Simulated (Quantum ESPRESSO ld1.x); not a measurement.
Values are calculated unless marked as measured or tabulated.
Q: The berkelium ion Bk9+, 88 electrons, occupied as [Hg] 5f6 6p2. Level of theory: Dirac Kohn-Sham, PBEsol, spin-unpolarised, spherical densities, point nucleus; open shells are shared between the two j in proportion to 2j + 1 (ld1.x of Quantum ESPRESSO 7.5). Some entries of the table are withheld. Estimate them.

| orbital | occ. | eigenvalue (hartree) | <1/r> (bohr^-1) |
|---|---|---|---|
| 1s1/2 | 2 | -4854.7853 | 136.1 |
| 2s1/2 | 2 | -929.3419 | 34.80 |
| 2p1/2 | 2 | -897.4439 | 34.63 |
| 2p3/2 | 4 | -713.6938 | 24.23 |
| 3s1/2 | 2 | -242.1846 | 12.56 |
| 3p1/2 | 2 | (1) | 12.44 |
| 3p3/2 | 4 | (2) | 9.675 |
| 3d3/2 | 4 | -162.5968 | (3) |
| 3d5/2 | 6 | -154.1712 | (4) |
| 4s1/2 | 2 | -67.2012 | 5.386 |
| 4p1/2 | 2 | -60.6154 | 5.266 |
| 4p3/2 | 4 | -49.1153 | 4.319 |
| 4d3/2 | 4 | -38.8283 | 4.145 |
| 4d5/2 | 6 | -36.7565 | 3.961 |
| 4f5/2 | 6 | -23.2046 | (5) |
| 4f7/2 | 8 | -22.6405 | (6) |
| 5s1/2 | 2 | -19.0188 | 2.434 |
| 5p1/2 | 2 | -16.3569 | 2.320 |
| 5p3/2 | 4 | -13.4330 | 1.964 |
| 5d3/2 | 4 | -9.5464 | 1.755 |
| 5d5/2 | 6 | -9.1028 | 1.685 |
| 6s1/2 | 2 | -6.4563 | 1.103 |
| 6p1/2 | 0.666667 | -5.5591 | 1.018 |
| 6p3/2 | 1.33333 | -4.8994 | 0.8913 |
| 5f5/2 | 2.57143 | -4.7839 | (7) |
| 5f7/2 | 3.42857 | -4.7102 | (8) |

A: 
(1) 3p1/2 eigenvalue (hartree): -227.7548
(2) 3p3/2 eigenvalue (hartree): -184.8216
(3) 3d3/2 <1/r> (bohr^-1): 9.580
(4) 3d5/2 <1/r> (bohr^-1): 9.058
(5) 4f5/2 <1/r> (bohr^-1): 3.715
(6) 4f7/2 <1/r> (bohr^-1): 3.645
(7) 5f5/2 <1/r> (bohr^-1): 1.288
(8) 5f7/2 <1/r> (bohr^-1): 1.264

Time and hardware: the calculation behind this took 2.3 s on one thread (processor not recorded).
